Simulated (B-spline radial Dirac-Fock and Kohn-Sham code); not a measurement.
In the model described below, an M4 (3d3/2) vacancy in atomic fermium in the configuration 1s2 2s2 2p6 3s2 3p6 3d10 4s2 4p6 4d10 4f14 5s2 5p6 5d10 5f10 6s2 6p6 6d2 7s2 (an excited configuration), lives for 0.14 fs, which corresponds to a natural width of 4.82 eV. Out of 1000 such holes, about 66 decay by emitting a photon, 93 by a Coster-Kronig transition that moves the hole within the M shell, and the rest by ordinary Auger emission. The strongest X-ray line is Mβ (M4-N6) at 4163.4 eV, with 87 % of the radiative rate. The strongest electron group is M4-N6N7 near 3533 eV, with 18 % of the non-radiative rate. The Coster-Kronig yields by final subshell (the deeper hole where both stay in the shell) are M5 0.093.

Input of the calculation (task.json; shells as n, l, electrons):

```json
{"items": [{
  "Z": 100,
  "q": 0,
  "cfg": [[1, 0, 2], [2, 0, 2], [2, 1, 6], [3, 0, 2], [3, 1, 6], [3, 2, 10], [4, 0, 2], [4, 1, 6], [4, 2, 10], [4, 3, 14], [5, 0, 2], [5, 1, 6], [5, 2, 10], [5, 3, 10], [6, 0, 2], [6, 1, 6], [6, 2, 2], [7, 0, 2]],
  "A": 257,
  "rrms": 5.8852,
  "do": ["binding", "quiet", "decay"],
  "holes": ["K", "L1", "L2", "L3", "M1", "M2", "M3", "M4", "M5", "N1", "N2", "N3", "N4", "N5", "N6", "N7"]
}]}
```

Run with: `python xray_run.py task.json out`

Level of theory: one-electron (LDA, Dirac) transition rates at Dirac-Fock energies; a radial finite-basis atomic code.
